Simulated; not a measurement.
`O[CH2][ZnH]` + NH₃ → `[NH2][ZnH]` + CH₃OH at 700 K and 1 bar (ligand exchange at a Zn–C bond).

Isolated molecules relaxed with PBE0-D4/def2-TZVP; ΔE leaves out vibrations. CCSD(T)/CBS adds triple-zeta CCSD(T) − MP2 to the extrapolated MP2 energy (def2 sets, frozen cores). This one scheme is used for every species. Scalar relativity is left out up to krypton. Each species was taken in one conformer, which may not be the lowest.

```csv
species,CCSD(T)/CBS energy (Eh),H − E (kJ/mol),S (J/(mol·K))
`O[CH2][ZnH]`,-1893.96502,175.9,372.4
NH₃,-56.50880,116.9,226.5
`[NH2][ZnH]`,-1834.88092,121.1,319.1
CH₃OH,-115.61712,170.8,288.5
```

H − E and S are ideal-gas, rigid-rotor, harmonic terms from PBE0-D4/def2-TZVP, for one conformer and one mirror image of each species. 1 Eh = 2625.50 kJ/mol, R = 8.31446 J/(mol·K).

**Question.** By hand: ΔE, ΔH, ΔS and ΔG.

**Answer.** ΔE = (-1834.88092) + (-115.61712) − (-1893.96502) − (-56.50880) = -0.02422 Eh = -63.6 kJ/mol. Δ(H − E) = 121.1 + 170.8 − 175.9 − 116.9 = -0.9, so ΔH = -64.5 kJ/mol. ΔS = 319.1 + 288.5 − 372.4 − 226.5 = 8.7 J/(mol·K). ΔG = -64.5 − 700 × (8.7)/1000 = -70.6 kJ/mol.

**Question.** By hand: the equilibrium constant, and the temperature at which ΔG would vanish if ΔH and ΔS stayed fixed.

**Answer.** log₁₀ K = −ΔG/(RT ln 10) = 5.3. ΔH and −TΔS have one sign here, so there is no such temperature.

The number of gas molecules stays the same, so ΔS is small and ΔH decides. A doubt of 5 kJ/mol in ΔE shifts log₁₀ K by 0.4 here. Other conformers and mirror images would add mixing entropy, several J/(mol·K) or more a flexible species. These are equilibria of isolated gas molecules and say nothing of rates. Largest T1 diagnostic: 0.016 (customary marks: 0.02 for closed shells, 0.045 for open ones).

ΔS is within the doubt of such terms, so its sign, and with it that verdict, could turn.

Wall-clock times of runs on species here (4 to 7 atoms): PBE0-D4/def2-TZVP relaxation (4 runs), 2.4 to 22 s each; PBE0-D4/def2-TZVP vibrational analysis (4 runs), 7.5 to 85 s each. They ran on 2 threads of AMD EPYC 7R13 or Arm Neoverse V1 (where recorded). Some hosts were shared, and the program was a development build.
